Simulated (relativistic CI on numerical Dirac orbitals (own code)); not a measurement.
## Inner-shell lines of Re⁵⁵⁺

These numbers are calculated, not measured: Dirac-Coulomb-Breit CI, KLI orbitals optimised for each configuration, QED by a radiative potential, unscaled Slater integrals (own radial code, finite nucleus).

CI space (outside the closed core 2s2 2p6 3s2 3p6): 1s²3d², 1s3d²4p. Levels of other configurations are missing.

The table holds the strongest lines. The upper levels have an inner-shell vacancy. Auger decay, open to those above the ionisation limit, is not computed, and radiative decays to configurations outside the model are missing too. Absolute energies can be off by a few tenths of a per cent, so close lines can change order. LS names give the leading component, which can be well under half, for lower levels too. Brackets number the levels in order of energy.

| λ (Å) | Upper | Lower | A (s⁻¹) | gA (s⁻¹) |
| --- | --- | --- | --- | --- |
| 0.171271 | 1s3d²4p ³G°3 [10] | 1s²3d² ³F2 [1] | 8.49e+14 | 5.95e+15 |
| 0.17126 | 1s3d²4p ⁵G°2 [11] | 1s²3d² ³F2 [1] | 7.44e+14 | 3.72e+15 |
| 0.171257 | 1s3d²4p ³G°5 [22] | 1s²3d² ¹G4 [5] | 8.18e+14 | 8.99e+15 |
| 0.171255 | 1s3d²4p ⁵G°4 [16] | 1s²3d² ³F3 [3] | 8.27e+14 | 7.44e+15 |
| 0.17125 | 1s3d²4p ³F°3 [17] | 1s²3d² ³F3 [3] | 7.42e+14 | 5.19e+15 |
| 0.17125 | 1s3d²4p ³D°3 [21] | 1s²3d² ³P2 [4] | 8.06e+14 | 5.64e+15 |
| 0.171248 | 1s3d²4p ³F°4 [26] | 1s²3d² ¹G4 [5] | 7.80e+14 | 7.02e+15 |
| 0.171245 | 1s3d²4p ⁵D°2 [29] | 1s²3d² ³P1 [6] | 7.29e+14 | 3.65e+15 |
| 0.171245 | 1s3d²4p ³D°2 [18] | 1s²3d² ³F3 [3] | 7.92e+14 | 3.96e+15 |
| 0.17124 | 1s3d²4p ³G°3 [30] | 1s²3d² ¹G4 [5] | 7.91e+14 | 5.53e+15 |
| 0.171239 | 1s3d²4p ⁵D°4 [42] | 1s²3d² ³F4 [7] | 6.74e+14 | 6.07e+15 |
| 0.171239 | 1s3d²4p ³G°5 [43] | 1s²3d² ³F4 [7] | 8.22e+14 | 9.04e+15 |
| 0.171237 | 1s3d²4p ³D°3 [46] | 1s²3d² ³P2 [8] | 8.48e+14 | 5.94e+15 |
| 0.171237 | 1s3d²4p ³P°2 [47] | 1s²3d² ³P2 [8] | 7.14e+14 | 3.57e+15 |
| 0.171234 | 1s3d²4p ³D°3 [44] | 1s²3d² ³F4 [7] | 8.20e+14 | 5.74e+15 |
| 0.170924 | 1s3d²4p ³D°1 [37] | 1s²3d² ³F2 [1] | 1.71e+15 | 5.13e+15 |
| 0.17092 | 1s3d²4p ³F°2 [38] | 1s²3d² ³F2 [1] | 1.46e+15 | 7.28e+15 |
| 0.170918 | 1s3d²4p ³D°1 [41] | 1s²3d² ³P0 [2] | 1.80e+15 | 5.40e+15 |
| 0.170916 | 1s3d²4p ³G°3 [39] | 1s²3d² ³F2 [1] | 1.65e+15 | 1.15e+16 |
| 0.170913 | 1s3d²4p ³D°3 [68] | 1s²3d² ³P2 [4] | 1.34e+15 | 9.38e+15 |
| 0.17091 | 1s3d²4p ¹G°4 [73] | 1s²3d² ¹G4 [5] | 1.39e+15 | 1.25e+16 |
| 0.17091 | 1s3d²4p ³D°2 [76] | 1s²3d² ³P1 [6] | 1.56e+15 | 7.80e+15 |
| 0.17091 | 1s3d²4p ³G°4 [57] | 1s²3d² ³F3 [3] | 1.55e+15 | 1.40e+16 |
| 0.17091 | 1s3d²4p ³F°3 [58] | 1s²3d² ³F3 [3] | 1.59e+15 | 1.11e+16 |
| 0.17091 | 1s3d²4p ³D°2 [59] | 1s²3d² ³F3 [3] | 1.71e+15 | 8.57e+15 |
| 0.170909 | 1s3d²4p ¹D°2 [70] | 1s²3d² ³P2 [4] | 1.04e+15 | 5.21e+15 |
| 0.170905 | 1s3d²4p ¹H°5 [75] | 1s²3d² ¹G4 [5] | 1.66e+15 | 1.82e+16 |
| 0.170901 | 1s3d²4p ¹F°3 [78] | 1s²3d² ¹G4 [5] | 1.48e+15 | 1.04e+16 |
| 0.170901 | 1s3d²4p ³F°4 [86] | 1s²3d² ³F4 [7] | 1.75e+15 | 1.58e+16 |
| 0.170899 | 1s3d²4p ³G°5 [87] | 1s²3d² ³F4 [7] | 1.72e+15 | 1.89e+16 |
| 0.170899 | 1s3d²4p ³D°3 [95] | 1s²3d² ³P2 [8] | 1.40e+15 | 9.78e+15 |
| 0.170896 | 1s3d²4p ¹P°1 [99] | 1s²3d² ¹S0 [9] | 1.82e+15 | 5.46e+15 |
| 0.170896 | 1s3d²4p ³D°3 [89] | 1s²3d² ³F4 [7] | 1.26e+15 | 8.82e+15 |
| 0.170893 | 1s3d²4p ¹P°1 [96] | 1s²3d² ³P2 [8] | 1.25e+15 | 3.76e+15 |
| 0.170892 | 1s3d²4p ¹D°2 [97] | 1s²3d² ³P2 [8] | 1.62e+15 | 8.12e+15 |

Cost: the calculation behind this needed 0.16 s (wall time) on one thread (processor not recorded).
